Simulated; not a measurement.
Basis-set extrapolation for C₂H₆AlN, SMILES `C=[C](N)[AlH2]` (PBE0-D4/def2-TZVP geometry, frozen core, the Gaussian-basis code of the program). Multiplicity 1, RHF reference.

|  | def2-TZVPP | def2-QZVPP |
| --- | --- | --- |
| HF | -375.618193 | -375.631770 |
| MP2 correlation | -0.619094 | -0.661081 |
| CCSD(T) correlation | -0.683785 | not run |

Energies in hartree. Use E(X) = E(∞) + A·exp(−7.88·√X) for Hartree–Fock and E(X) = E(∞) + B·X^(−2.97) for correlation, with X = 3 and 4, and add CCSD(T) minus MP2 of the smaller set to the MP2 limit.

Q: What is the CCSD(T) energy at the basis-set limit?

A: HF limit: -375.631770 + (-0.013577) × 0.13774 = -375.63364. MP2 limit: -0.661081 + (-0.041987) × 0.74074 = -0.69218. Higher-order term: -0.683785 − (-0.619094) = -0.06469. Total: -376.39051 hartree, 2.41 eV below CCSD(T)/def2-TZVPP.

Wall times of runs on this molecule (10 atoms): PBE0-D4/def2-TZVPP single point, 3.4 s; PBE0-D4/def2-TZVP vibrational analysis, 2.6 min. They ran on 2 threads of Arm Neoverse V1. The hosts were shared, so the times are rough. The program was a development build.
